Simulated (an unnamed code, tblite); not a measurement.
Cost and result up the ladder for Cu(NH3)(OMe) (CH6CuNO) (10 atoms). The state is a singlet with charge 0. Geometry: PBE-D4/def2-SVP.

```
atom    x (Å)    y (Å)    z (Å)
 Cu1  -0.2976   0.5493  -0.0309
  N2  -1.6782   1.2555  -1.1702
  H3  -2.6050   0.8491  -0.9681
  H4  -1.4901   1.0752  -2.1686
  H5  -1.7787   2.2783  -1.0712
  O6   0.9892   0.0467   1.1014
  C7   1.5642  -1.2135   1.0698
  H8   0.8594  -2.0657   1.2863
  H9   2.3663  -1.2901   1.8513
 H10   2.0704  -1.4848   0.1004
```

unnamed code; hardware A = 2 threads of AMD EPYC 7R13 on a shared host; B = 2 threads of AMD EPYC 7R13 on a shared host and a share (18 GiB) of an NVIDIA H100 80GB HBM3; xTB runs through tblite. Times are rough, summed over both states, and most runs start from the orbitals of an earlier one. CCSD(T)/def2-TZVP serves as the yardstick here, not as an exact answer. The other state is a doublet.

The xTB rows come from tblite. Correlated methods freeze 12 core orbitals.

Raw xTB energies of ions are shifted by several eV.

```tsv
level	functions	wall time	vertical IE (eV)	difference from CCSD(T)/def2-TZVP (eV)
GFN2-xTB	27	-	12.04	4.55
GFN1-xTB	33	-	12.86	5.36
PBE-D4/def2-TZVP [A]	174	7.1 s	7.26	-0.24
r2SCAN-D4/def2-TZVP [A]	174	12 s	7.21	-0.29
CCSD(T)/def2-TZVP [B]	174	14 s	7.50	0.00
PBE0-D4/def2-TZVP [A]	174	18 s	7.34	-0.16
```
